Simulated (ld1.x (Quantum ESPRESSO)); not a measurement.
# Scattering properties, ultrasoft potential for N

ld1.x (Quantum ESPRESSO) 7.5 input, shortened:

```
&input
   title='N', zed=7., rel=1, dft='PBE', iswitch=3,
   config='[He] 2s2 2p3 3d-2'
 /
 &inputp
   pseudotype=3, tm=.true., lloc=-1, rcloc=1.10,
   nlcc=.false.,
   which_augfun='PSQ', rmatch_augfun_nc=.true.
 /
6
2S  1  0   2.00   0.00  0.80  1.00  0.0
2S  1  0   0.00   2.25  0.80  1.00  0.0
2P  2  1   3.00   0.00  1.20  1.45  0.0
2P  2  1   0.00  -0.15  1.20  1.45  0.0
3D  3  2  -2.00   0.50  1.05  1.40  0.0
3D  3  2  -2.00   0.95  1.05  1.40  0.0
 &test
   configts(1)='2s2 2p3'
 /
```

The phase is arctan(r·u′/u) with u = r·R(r), unwrapped; energies in Ry, scanned from -3 to 5 Ry. A pole is an energy at which the radial function vanishes at the test radius. The pseudo phase is shifted by a multiple of π to meet the all-electron one at the reference energy, and phase errors are pseudo minus all-electron; the curves can meet again beyond the range given. Levels narrower than the energy grid can be missing from the lists of poles.

**Question.** For each channel, where are the poles, and over which energies does the pseudopotential scatter like the atom?

**Answer.**

| channel | radius (bohr) | reference energy (Ry) | poles, all-electron | poles, pseudo | unbroken range about the reference energy with phases within 0.05 rad | phase error 1 Ry above the reference energy (rad) |
| --- | --- | --- | --- | --- | --- | --- |
| s | 1.60 | -1.37 | 0.60 | 0.60 | the whole range | +0.000 |
| p | 1.60 | -0.52 | 1.16 | 1.16 | the whole range | -0.000 |
| d | 1.60 | 0.50 | none | none | the whole range | -0.000 |

Phases in the s channel:

| E (Ry) | all-electron | pseudo |
| --- | --- | --- |
| -3.00 | 0.895 | 0.895 |
| -2.52 | 0.644 | 0.644 |
| -2.04 | 0.123 | 0.123 |
| -1.56 | -0.624 | -0.624 |
| -1.08 | -1.099 | -1.099 |
| -0.60 | -1.330 | -1.330 |
| -0.12 | -1.457 | -1.457 |
| 0.36 | -1.539 | -1.539 |
| 0.84 | -1.598 | -1.598 |
| 1.32 | -1.644 | -1.644 |
| 1.80 | -1.685 | -1.685 |
| 2.28 | -1.722 | -1.722 |
| 2.76 | -1.758 | -1.758 |
| 3.24 | -1.796 | -1.796 |
| 3.72 | -1.838 | -1.838 |
| 4.20 | -1.886 | -1.887 |
| 4.68 | -1.946 | -1.946 |

Time and hardware: the calculation behind this needed 1.1 s (wall time) on one thread (processor not recorded).
